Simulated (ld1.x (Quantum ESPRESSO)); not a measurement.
**Pa (Z = 91): ultrasoft pseudisation with PBE, scalar-relativistic reference atom.**

Pa (Z = 91), ultrasoft, made with ld1.x (Quantum ESPRESSO) 7.5 (PBE, scalar-relativistic). Core [Xe] 4f14 5d10, reference 5f2 6s2 6p6 6d1 7s2 7p0. Waves: 6s (bound): rcut 2.10, rcutus 2.55 bohr; 7s (bound): rcut 2.10, rcutus 2.55 bohr; 6p (bound): rcut 3.00, rcutus 3.30 bohr; 7p (bound, empty): rcut 3.00, rcutus 3.30 bohr; 6d (bound): rcut 3.55, rcutus 4.35 bohr; 6d channel at 0.3 Ry: rcut 3.55, rcutus 4.35 bohr; 5f (bound): rcut 1.10, rcutus 1.30 bohr; 5f channel at 1.95 Ry: rcut 1.10, rcutus 1.30 bohr. Local part: all-electron potential smoothed inside 3.85 bohr (lloc = -1). Core correction: none. Augmentation charge: PSQ, inside the norm-conserving radii.

Problem. Does this generation succeed?

Solution. No. ld1.x (Quantum ESPRESSO) 7.5 stopped with "chargeps: negative rho": the spherical valence density built from the smooth waves and the augmentation charge turned negative at some radius.

The run behind this lasted 0.19 s of wall time on one thread (processor not recorded).
